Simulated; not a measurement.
A barrier at the coupled-cluster level

Start structure (Si2H6SO, closed shell), relaxed at PBE0-D4/def2-TZVP:

```
atom    x (Å)    y (Å)    z (Å)
 Si1  -0.1857   0.3774  -0.7233
  O2   1.0148   1.5055  -0.7013
  S3   0.2809  -1.3270  -1.9311
  H4   1.2655  -1.7714  -1.1308
  H5  -1.4142   0.8889  -1.3907
 Si6  -0.5273  -0.2514   1.4992
  H7   1.3617   1.7940  -1.5483
  H8  -0.7346   0.9278   2.3811
  H9   0.6615  -1.0110   1.9730
 H10  -1.7224  -1.1327   1.5723
```

The step: Si₂H₆SO ([OH][SiH]([SiH3])[SH]) → Si₂H₄S ([SiH3][SiH][S]) + H₂O (still joined by a long Si–O bond); bonds formed: O2–H4; bonds broken: S3–H4; bonds weakened to dative contacts: Si1–O2. Basis: def2-TZVPP and def2-QZVPP; cores frozen in the correlated methods. Extrapolation: Hartree–Fock as exp(−7.88 √X), correlation as X^−2.97. Energies below are by CCSD(T) at an estimated basis limit (MP2 extrapolated from triple and quadruple zeta, plus CCSD(T) − MP2 in triple zeta).

Task: What are the electronic barrier and the energy of the step, from the start structure to the end structure? (An estimate is asked for; the value comes from the calculation.)

Result: The calculation gives: Barrier 160.8 kJ/mol; step energy 137.8 kJ/mol (uphill); reverse barrier, their difference, 23.0 kJ/mol. Barrier and step energy count from the start structure, the reverse barrier from the end structure.

The saddle point: One imaginary mode of 1033i cm⁻¹.
| pair | start (Å) | saddle (Å) | end (Å) |
| --- | --- | --- | --- |
| O2–H4 | 3.31 | 1.16 | 0.98 |
| Si1–O2 | 1.65 | 1.83 | 1.98 |
| S3–H4 | 1.34 | 1.79 | 2.55 |

Zero-point energy (harmonic, PBE0-D4): ZPE is 151.7 kJ/mol at the start and 146.8 kJ/mol at the saddle, so the barrier goes from 160.8 to 155.9 kJ/mol.

First-order rate constant out of the start structure at 298 K by transition-state theory, with harmonic vibrational free energies alone and no tunnelling: ΔA‡ = 157.4 kJ/mol, so k = (kB T/h) exp(−ΔA‡/kB T) ≈ 10^-15 s⁻¹ (an order of magnitude at best: rotation, the number of equivalent paths and anharmonicity are left out).

T1 diagnostic: at most 0.015.

Labels in which every atom is bracketed show which atoms are joined, not bond orders.

For scale, one of the runs: CCSD(T)/def2-TZVPP, 241 basis functions, launched by `dft run in.yaml --threads 4 --pin off --events-out ev --progress --plain --max-ram 9574MiB`. Time: 25 s of wall clock on 4 CPU threads of an Intel Xeon 6975P-C; the host was shared. Peak host memory: 4.5 GiB.
